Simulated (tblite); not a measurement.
Species: C5H9AsFGa.
Atom-mapped SMILES: `[CH:1]#[C:2][Ga:3]([F:4])[AsH:5][CH2:6][CH2:7][CH3:8]` (hydrogens: H9 on C1; H10 on As5; H11, H12 on C6; H13, H14 on C7; H15, H16, H17 on C8)

Computed with GFN2-xTB (tblite), gas phase: L-BFGS steps from a force-field or distance-geometry start until the largest atomic force falls under 0.01 eV/Å.

Step 54: E = -641.7828 eV
```
atom  x, y, z in Å  |  force x, y, z in eV/Å
C1      4.1091    1.8522   -0.0417   -0.083  -0.087  -0.030
C2      3.3581    0.9357   -0.2818    0.153   0.099   0.023
Ga3     2.0049   -0.5223   -0.3789   -0.091   0.072   0.032
F4      1.6531   -0.9828   -2.0745   -0.004   0.014   0.014
As5     0.6113   -1.5253    1.3640    0.021  -0.048  -0.050
C6     -1.0533   -1.5080    0.2338   -0.082   0.080  -0.034
C7     -2.0089   -0.3294    0.4472   -0.055   0.062  -0.005
C8     -1.7046    0.8314   -0.4896    0.064  -0.056  -0.061
H9      4.7764    2.6531    0.1308   -0.004  -0.021  -0.024
H10     0.4444   -0.1272    1.9079   -0.031   0.054   0.037
H11    -1.5872   -2.4397    0.4366    0.033  -0.082   0.084
H12    -0.7573   -1.5474   -0.8198   -0.018  -0.039  -0.025
H13    -3.0348   -0.6659    0.2720    0.010   0.021  -0.029
H14    -1.9601    0.0349    1.4795    0.007  -0.105   0.040
H15    -1.8401    0.5301   -1.5249   -0.059  -0.026  -0.070
H16    -2.3563    1.6813   -0.2897    0.097  -0.052   0.019
H17    -0.6615    1.1413   -0.3808    0.043   0.113   0.079
```

Step 55: E = -641.7869 eV
```
atom  x, y, z in Å  |  force x, y, z in eV/Å
C1      4.1054    1.8485   -0.0511   -0.070  -0.047  -0.030
C2      3.3695    0.9205   -0.2918    0.107   0.053   0.018
Ga3     1.9964   -0.5201   -0.3644   -0.101   0.064  -0.025
F4      1.5733   -0.9531   -2.0579    0.028   0.031   0.059
As5     0.6122   -1.5300    1.3792   -0.008  -0.066  -0.077
C6     -1.0457   -1.5083    0.2358   -0.058   0.014  -0.008
C7     -2.0035   -0.3296    0.4359   -0.036  -0.017   0.014
C8     -1.6894    0.8342   -0.4907    0.076  -0.030  -0.083
H9      4.7594    2.6608    0.1150    0.021  -0.015  -0.018
H10     0.4364   -0.1389    1.9320   -0.028   0.084   0.043
H11    -1.5811   -2.4405    0.4397    0.033  -0.050   0.078
H12    -0.7409   -1.5564   -0.8149   -0.021  -0.019  -0.023
H13    -3.0235   -0.6713    0.2416   -0.017   0.038  -0.011
H14    -1.9697    0.0312    1.4705   -0.009  -0.109   0.028
H15    -1.8038    0.5414   -1.5310   -0.070  -0.047  -0.061
H16    -2.3524    1.6755   -0.2941    0.113  -0.019   0.006
H17    -0.6497    1.1480   -0.3636    0.041   0.133   0.089
```

Step 56: E = -641.7904 eV
```
atom  x, y, z in Å  |  force x, y, z in eV/Å
C1      4.1051    1.8461   -0.0555   -0.034   0.015  -0.023
C2      3.3796    0.9115   -0.2980    0.036  -0.023   0.001
Ga3     1.9906   -0.5143   -0.3602   -0.088   0.069  -0.013
F4      1.5373   -0.9389   -2.0459    0.034   0.030   0.032
As5     0.6146   -1.5308    1.3818   -0.030  -0.061  -0.072
C6     -1.0440   -1.5075    0.2368   -0.026  -0.060   0.015
C7     -2.0026   -0.3291    0.4290   -0.004  -0.080   0.019
C8     -1.6816    0.8352   -0.4924    0.075  -0.001  -0.064
H9      4.7507    2.6646    0.1074    0.049   0.004  -0.009
H10     0.4340   -0.1454    1.9473   -0.027   0.088   0.038
H11    -1.5760   -2.4413    0.4477    0.024  -0.013   0.065
H12    -0.7368   -1.5646   -0.8127   -0.026  -0.006  -0.026
H13    -3.0186   -0.6735    0.2224   -0.045   0.042  -0.001
H14    -1.9773    0.0260    1.4658   -0.022  -0.091   0.019
H15    -1.7885    0.5490   -1.5352   -0.062  -0.060  -0.054
H16    -2.3488    1.6718   -0.2942    0.097   0.023  -0.006
H17    -0.6448    1.1532   -0.3541    0.047   0.125   0.081
```

Question: Estimate the geometry and energy of step 57. (The exact step hangs on the optimiser's Hessian estimate; all steps are aligned on step 56, rigid shifts and turns removed.)

Answer: E = -641.7954 eV, largest force 0.133 eV/Å
```
atom  x, y, z in Å  |  force x, y, z in eV/Å
C1      4.1048    1.8433   -0.0610    0.011   0.088  -0.015
C2      3.3937    0.8996   -0.3061   -0.043  -0.102  -0.018
Ga3     1.9808   -0.5025   -0.3563   -0.055   0.082   0.016
F4      1.4981   -0.9216   -2.0295    0.033   0.025  -0.029
As5     0.6177   -1.5302    1.3811   -0.056  -0.027  -0.025
C6     -1.0425   -1.5088    0.2372    0.001  -0.130   0.029
C7     -2.0016   -0.3309    0.4200    0.041  -0.099   0.001
C8     -1.6710    0.8359   -0.4954    0.064   0.024  -0.014
H9      4.7414    2.6686    0.0979    0.075   0.020   0.001
H10     0.4287   -0.1510    1.9685   -0.020   0.050   0.008
H11    -1.5695   -2.4435    0.4616    0.006   0.019   0.038
H12    -0.7356   -1.5775   -0.8117   -0.031  -0.001  -0.020
H13    -3.0145   -0.6731    0.1994   -0.066   0.027   0.005
H14    -1.9854    0.0161    1.4595   -0.037  -0.059   0.010
H15    -1.7717    0.5580   -1.5422   -0.028  -0.058  -0.001
H16    -2.3418    1.6673   -0.2926    0.064   0.061  -0.030
H17    -0.6385    1.1624   -0.3404    0.039   0.081   0.045
```

The energy changes by -0.0050 eV. The first-order estimate −F·Δx gives -0.0071 eV and the mean of the old and new forces, exact on a quadratic surface, -0.0049 eV. The step makes an angle of 75° with the force vector and moves no atom by more than 0.046 Å.

The cost below is that of the whole relaxation. Hardware: an Arm Neoverse V1 with one thread, no GPU, shared host with 32 logical CPUs at a one-minute load of 14. Cost: 1.2 s.
